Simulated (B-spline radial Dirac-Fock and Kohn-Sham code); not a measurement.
## Form factor and incoherent scattering function of Cf⁹⁶⁺

System: californium as Cf⁹⁶⁺, configuration 1s2.

Model: configuration-average Dirac-Fock orbitals. Program: a radial finite-basis atomic code. f₀ is the Fourier transform of the spherical electron density, S the Waller-Hartree incoherent function, and s = sin θ/λ. The electron scattering factor follows from the Mott-Bethe formula f_e = 0.023934 Å⁻¹·(Z − f₀)/s².

```
s (Å⁻¹)     f₀      S  f_e (Å)
      0  2.000  0.000        –
   0.06  2.000  0.000  638.240
   0.07  2.000  0.000  468.911
   0.09  2.000  0.000  283.662
   0.11  2.000  0.000  189.890
   0.14  2.000  0.000  117.228
   0.17  2.000  0.000   79.504
   0.21  2.000  0.000   52.101
   0.27  2.000  0.000   31.518
   0.34  2.000  0.001   19.876
   0.42  1.999  0.001   13.025
   0.53  1.999  0.002    8.180
   0.66  1.999  0.003    5.275
   0.83  1.998  0.004    3.335
   1.04  1.997  0.007    2.124
   1.31  1.995  0.011    1.339
   1.64  1.991  0.017    0.854
   2.05  1.987  0.026    0.547
   2.57  1.979  0.041    0.348
   3.22  1.968  0.064    0.222
   4.04  1.949  0.100    0.141
   5.06  1.921  0.154    0.090
   6.34  1.879  0.235    0.057
```

f₀ starts at the number of electrons, 2. The sum of ⟨r²⟩ over the electrons is 0.0004310 bohr². For an ion f_e diverges as s goes to zero, because of the net charge.

Values without a named source are computed, but for edge energies of neutral atoms, which are taken from tables.
